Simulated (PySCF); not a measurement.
Species: C₃H₇BrOSi.
Bonds: Br1–Si2, Si2–O3, O3–C4, C4–C5, C5–C6, C4–C6. Hydrogens: H7, H8 on Si2; H9 on C4; H10, H11 on C5; H12, H13 on C6.

Probes without a nucleus sit at each ring's centroid and 1 Å off its mean plane on both sides; NICS is minus the shielding there, NICSzz its component along the normal. Level: GIAO PBE0/pcSseg-1 (PySCF, non-relativistic, gas phase) on the PBE0-D3(BJ)/def2-SVP geometry, one conformer. Spin–orbit coupling is left out although an atom past zinc is present.

Ring bond lengths (Å), with Mayer bond orders in brackets: C4–C5 1.488 (0.96), C5–C6 1.507 (0.96), C6–C4 1.499 (0.96).

Task: What do the NICS probes read (ppm)?

Result: 
| ring | type | NICS(0) | NICS(1), two faces | NICS(1)zz, two faces | rms pucker (Å) | centre to ring atoms, mean (Å) |
| --- | --- | --- | --- | --- | --- | --- |
| C4–C5–C6 | 3-membered carbocycle; formal bonds all single | -40.1 | -9.7 / -6.9 | -24.4 / -16.4 | 0.00 | 0.86 |

Task: What do they say, and how far can they be read as aromaticity?

Result: 
- C4–C5–C6: mean NICS(1)zz -20.4 ppm, shielded. C4, C5, C6 have four or more neighbours, so the value isn't read as a sign of a π ring current. The two faces differ by 8.0 ppm, so no symmetry operation interchanges them. NICS(0) lies 32 ppm below the mean NICS(1).

Task: Give the inner angles of the rings and the Hirshfeld charges of the ring atoms.

Result: 
- C4–C5–C6: C4 60.6° (+0.030 e), C5 60.1° (-0.091 e), C6 59.3° (-0.097 e); sum 180.0° against 180° for a flat convex ring.

Task: How do the values depend on the level or the medium?

Result: 
```csv
level,"NICS(0), C4–C5–C6","mean NICS(1)zz, C4–C5–C6"
"PBE0/pcSseg-1, gas",-40.1,-20.4
"PBE0/pcSseg-2, gas",-41.0,-21.5
"B97-2/pcSseg-1, gas",-39.8,-20.2
"BHandHLYP/pcSseg-1, gas",-39.6,-20.5
"CAM-B3LYP/pcSseg-1, gas",-39.8,-20.3
"LC-wPBE/pcSseg-1, gas",-40.9,-20.8
"WP04/pcSseg-1, gas",-38.1,-19.0
"wB97X-D/pcSseg-1, gas",-40.1,-20.5
```

The geometry is the same throughout.

On an x86-64 server with one thread, shared host, this took 14 s of wall time. This is the whole shielding run at PBE0/pcSseg-1, SCF included.

The values belong to the conformer `[Br:1][SiH2:2][O:3][CH:4]1[CH2:5][CH2:6]1`: Br1–Si2–O3–C4 -174°, Si2–O3–C4–C5 148°.
